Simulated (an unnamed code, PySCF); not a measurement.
Positional isomers: quinoline silyl+mercapto. Gas-phase values, no solvent. One relaxed conformer stands for each flexible species; it need not be the lowest. Strings in code marks are SMILES.

Quantity: electronic energy of isomers of C9H9NSSi relative to `[SiH3]c1cc2ccccc2nc1S` (N–C–S–H torsion 0°), in kcal/mol. The restricted reference of `[SiH3]c1c(S)ccc2cccnc12`, `[SiH3]c1c(S)ccc2ncccc12`, `[SiH3]c1c(S)cnc2ccccc12`, `[SiH3]c1cc(S)c2ccccc2n1`, `[SiH3]c1cc(S)c2ncccc2c1`, `[SiH3]c1cc(S)cc2cccnc12`, `[SiH3]c1cc(S)cc2ncccc12`, `[SiH3]c1cc(S)nc2ccccc12`, `[SiH3]c1cc2ccccc2nc1S`, `[SiH3]c1cc2cccnc2cc1S`, `[SiH3]c1cc2ncccc2cc1S`, `[SiH3]c1ccc(S)c2cccnc12` and `[SiH3]c1ccc(S)c2ncccc12` is unstable towards unrestricted orbitals.

Level 1: frozen-core MP2/cc-pVDZ // PBE-D3(BJ)/def2-SVP (unnamed code)
Level 2: SVWN5/6-31G* // PBE-D3(BJ)/def2-SVP (PySCF)
Level 3: frozen-core MP2/6-31G* // PBE-D3(BJ)/def2-SVP (PySCF)
Level 4: HF/cc-pVDZ // PBE-D3(BJ)/def2-SVP (unnamed code)

```csv
species,level 2,level 3,level 4
`[SiH3]c1cc(S)c2ccccc2n1` (C–C–S–H torsion 152°),6.42,4.80,6.64
`[SiH3]c1cc2cccnc2cc1S` (C–C–S–H torsion 179°),4.36,3.97,4.51
`[SiH3]c1c(S)ccc2cccnc12` (C–C–S–H torsion 0°),0.27,2.19,4.84
`[SiH3]c1c(S)cnc2ccccc12` (C–C–S–H torsion 180°),5.56,6.22,8.97
`[SiH3]c1cc(S)c2ncccc2c1` (C–C–S–H torsion 180°),-0.95,1.05,4.65
`[SiH3]c1c(S)ccc2ncccc12` (C–C–S–H torsion 159°),6.00,5.93,8.95
`[SiH3]c1cc(S)cc2ncccc12` (C–C–S–H torsion 180°),4.69,3.55,4.25
`[SiH3]c1cc(S)nc2ccccc12` (N–C–S–H torsion 0°),1.21,0.53,0.94
`[SiH3]c1ccc(S)c2cccnc12` (C–C–S–H torsion 139°),2.23,0.37,2.48
`[SiH3]c1ccc(S)c2ncccc12` (C–C–S–H torsion 180°),-2.18,0.66,5.73
`[SiH3]c1cc(S)cc2cccnc12` (C–C–S–H torsion 0°),1.70,0.31,1.52
`[SiH3]c1cc2ncccc2cc1S` (C–C–S–H torsion 179°),4.96,4.07,5.45
```

Q: What does level 1 give for each?

A: 
- `[SiH3]c1cc(S)c2ccccc2n1` (C–C–S–H torsion 152°): 4.95
- `[SiH3]c1cc2cccnc2cc1S` (C–C–S–H torsion 179°): 3.94
- `[SiH3]c1c(S)ccc2cccnc12` (C–C–S–H torsion 0°): 1.68
- `[SiH3]c1c(S)cnc2ccccc12` (C–C–S–H torsion 180°): 5.66
- `[SiH3]c1cc(S)c2ncccc2c1` (C–C–S–H torsion 180°): 0.70
- `[SiH3]c1c(S)ccc2ncccc12` (C–C–S–H torsion 159°): 5.67
- `[SiH3]c1cc(S)cc2ncccc12` (C–C–S–H torsion 180°): 3.48
- `[SiH3]c1cc(S)nc2ccccc12` (N–C–S–H torsion 0°): 0.39
- `[SiH3]c1ccc(S)c2cccnc12` (C–C–S–H torsion 139°): 0.45
- `[SiH3]c1ccc(S)c2ncccc12` (C–C–S–H torsion 180°): 0.20
- `[SiH3]c1cc(S)cc2cccnc12` (C–C–S–H torsion 0°): 0.32
- `[SiH3]c1cc2ncccc2cc1S` (C–C–S–H torsion 179°): 3.98
